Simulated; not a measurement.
System: C₅H₇Si, charge -1, multiplicity 1. It need not be the lowest isomer of its formula. Whether it binds its extra electron was not tested at this geometry. 
Coordinates optimised at B3LYP-D3(BJ)/def2-TZVP:
```
C
C 1 1.4257
H 2 1.0833 1 125.33
C 2 1.3993 3 126.03 1 179.41
H 4 1.0835 2 126.00 3 -0.66
C 4 1.4172 5 125.91 2 178.72
H 6 1.0835 4 125.91 5 0.00
C 6 1.3993 7 126.00 4 178.72
H 8 1.0833 6 126.03 7 0.66
Si 1 1.8099 2 126.64 3 -4.60
H 10 1.4994 1 113.18 2 32.30
H 10 1.4994 11 105.86 1 -124.52
H 10 1.5069 11 102.89 12 -107.63
```
Charge -1, spin multiplicity 1.

Total electronic energies in hartree. Valence correlation only, unless marked. No spin-orbit coupling. Non-relativistic. CBS(X,Y): correlation extrapolated as X^-3; Hartree-Fock from the larger set. [CCSD(T)-MP2]/basis is that difference in the basis named.

```
level                                                                             program  energy (Eh)
-------------------------------------------------------------------------  --------------  -----------
RI-HF/cc-pV(Q+d)Z                                                                 unnamed   -482.41152
BLYP-D4/def2-TZVPD                                                        unnamed + dftd4   -484.24844
PBE0-D4/def2-TZVP                                                         unnamed + dftd4            …
PBE0/def2-QZVPP                                                                   unnamed   -483.97689
r2SCAN0/def2-TZVPD                                                                unnamed            …
CAM-B3LYP-D3(BJ)/def2-TZVPD                                               unnamed + dftd3   -484.21769
CAM-B3LYP-D4/def2-TZVPD                                                   unnamed + dftd4   -484.21996
LC-wPBE/def2-TZVPD                                                                unnamed   -484.08194
CCSD/STO-3G                                                                       unnamed   -476.91548
CCSD/6-31G*                                                                       unnamed   -483.05576
CCSD/aug-cc-pV(D+d)Z                                                              unnamed   -483.20695
CCSD(T)/6-31G                                                                     unnamed   -482.73183
CCSD(T)/aug-cc-pV(D+d)Z                                                           unnamed   -483.24713
RI-MP2/CBS(aug-cc-pV(T+d)Z,aug-cc-pV(Q+d)Z)+[CCSD(T)-MP2]/aug-cc-pV(D+d)Z         unnamed    -483.5576
RI-MP2/CBS(aug-cc-pV(T+d)Z,aug-cc-pV(Q+d)Z)+[CCSD(T)-MP2]/aug-cc-pV(T+d)Z         unnamed    -483.5565
```

Complete the blanks.


- PBE0-D4/def2-TZVP, energy (Eh): -483.96492
- r2SCAN0/def2-TZVPD, energy (Eh): -484.14815
